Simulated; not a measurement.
The multiplicity was assumed; other spin states weren't computed.

# H13NNiO5 (charge +2) (charge 2, multiplicity 3)

Level of theory: the program with PBE0-D3(BJ)/def2-TZVP // PBE-D3(BJ)/def2-SVP.

- highest occupied spin orbital = -16.78 eV
- charge on the central atom (Mulliken) = 0.78 e
- total energy = -1946.0949 Ha
- cost = very roughly 60 core-seconds

Bonded distances (Å): Ni1–N2 2.066, Ni1–O6 2.113, Ni1–O9 2.089, Ni1–O12 2.094, Ni1–O15 2.094, Ni1–O18 2.097, N2–H3 1.034, N2–H4 1.033, N2–H5 1.033, O6–H7 0.979, O6–H8 0.978, O9–H10 0.978, O9–H11 0.978, O12–H13 0.979, O12–H14 0.980, O15–H16 0.979, O15–H17 0.980, O18–H19 0.978, O18–H20 0.978. Angles (°): N2–Ni1–O6 177.0, N2–Ni1–O9 89.9, N2–Ni1–O12 97.0, N2–Ni1–O15 94.1, N2–Ni1–O18 94.9, O6–Ni1–O9 91.2, O6–Ni1–O12 81.9, O6–Ni1–O15 83.0, O6–Ni1–O18 88.0, O9–Ni1–O12 173.2, O9–Ni1–O15 95.4, O9–Ni1–O18 84.9, O12–Ni1–O15 84.0, O12–Ni1–O18 94.7, O15–Ni1–O18 170.9, Ni1–N2–H3 109.7, Ni1–N2–H4 114.3, Ni1–N2–H5 116.0, H3–N2–H4 105.8, H3–N2–H5 105.6, H4–N2–H5 104.5, Ni1–O6–H7 119.8, Ni1–O6–H8 130.4, H7–O6–H8 107.0, Ni1–O9–H10 129.9, Ni1–O9–H11 119.5, H10–O9–H11 106.7, Ni1–O12–H13 127.3, Ni1–O12–H14 116.2, H13–O12–H14 106.0, Ni1–O15–H16 130.5, Ni1–O15–H17 114.2, H16–O15–H17 106.0, Ni1–O18–H19 120.0, Ni1–O18–H20 130.0, H19–O18–H20 105.6.
Charge +2, spin multiplicity 3.
